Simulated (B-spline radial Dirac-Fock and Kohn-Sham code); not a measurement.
Form factor and incoherent scattering function of Am¹⁷⁺

System: Am¹⁷⁺, 1s2 2s2 2p6 3s2 3p6 3d10 4s2 4p6 4d10 4f14 5s2 5p6 5d10.

The run's input, task.json:

```json
{"items": [{
  "Z": 95,
  "q": 17,
  "cfg": [[1, 0, 2], [2, 0, 2], [2, 1, 6], [3, 0, 2], [3, 1, 6], [3, 2, 10], [4, 0, 2], [4, 1, 6], [4, 2, 10], [4, 3, 14], [5, 0, 2], [5, 1, 6], [5, 2, 10]],
  "A": 243,
  "rrms": 5.9048,
  "do": ["scatter"],
  "s": [0.0, 0.05, 0.1, 0.15, 0.2, 0.25, 0.3, 0.35, 0.4, 0.45, 0.5, 0.6, 0.7, 0.8, 0.9, 1.0, 1.1, 1.2, 1.4, 1.6, 1.8, 2.0, 2.5, 3.0, 3.5, 4.0, 5.0, 6.0],
  "pz": [0, 0.1, 0.14, 0.2, 0.28, 0.4, 0.57, 0.81, 1.1, 1.6, 2.3, 3.2, 4.6, 6.5, 9.2, 13.0, 19.0, 26.0, 37.0, 53.0, 74.0],
  "hv_scatter": [1000, 2000, 5000, 8047.8, 20000, 30000, 50000, 100000]
}]}
```

Command: `python xray_run.py task.json out`

Method: Dirac-Fock orbitals of the configuration average with a finite nucleus. Computed with a radial finite-basis atomic code. f₀ is the Fourier transform of the spherical electron density, S the Waller-Hartree incoherent function, and s = sin θ/λ. The electron scattering factor follows from the Mott-Bethe formula f_e = 0.023934 Å⁻¹·(Z − f₀)/s².

```
s (Å⁻¹)      f₀       S  f_e (Å)
      0  78.000   0.000        –
   0.05  77.720   0.233  165.430
    0.1  76.893   0.909   43.337
   0.15  75.554   1.971   20.685
    0.2  73.760   3.332   12.709
   0.25  71.582   4.899    8.968
    0.3  69.103   6.584    6.887
   0.35  66.411   8.316    5.586
    0.4  63.589  10.048    4.699
   0.45  60.718  11.756    4.052
    0.5  57.867  13.430    3.555
    0.6  52.434  16.686    2.830
    0.7  47.579  19.843    2.316
    0.8  43.396  22.892    1.930
    0.9  39.839  25.783    1.630
      1  36.795  28.461    1.393
    1.1  34.138  30.898    1.204
    1.2  31.760  33.094    1.051
    1.4  27.577  36.881    0.823
    1.6  23.993  40.105    0.664
    1.8  21.002  42.991    0.547
      2  18.619  45.647    0.457
    2.5  14.860  51.496    0.307
      3  12.753  56.229    0.219
    3.5  11.029  59.826    0.164
      4   9.388  62.521    0.128
      5   6.801  66.312    0.084
      6   5.386  68.935    0.060
```

f₀ starts at the number of electrons, 78, and has fallen to half at s ≈ 0.93 Å⁻¹. The sum of ⟨r²⟩ over the electrons is 15.24 bohr². For an ion f_e diverges as s goes to zero, because of the net charge.
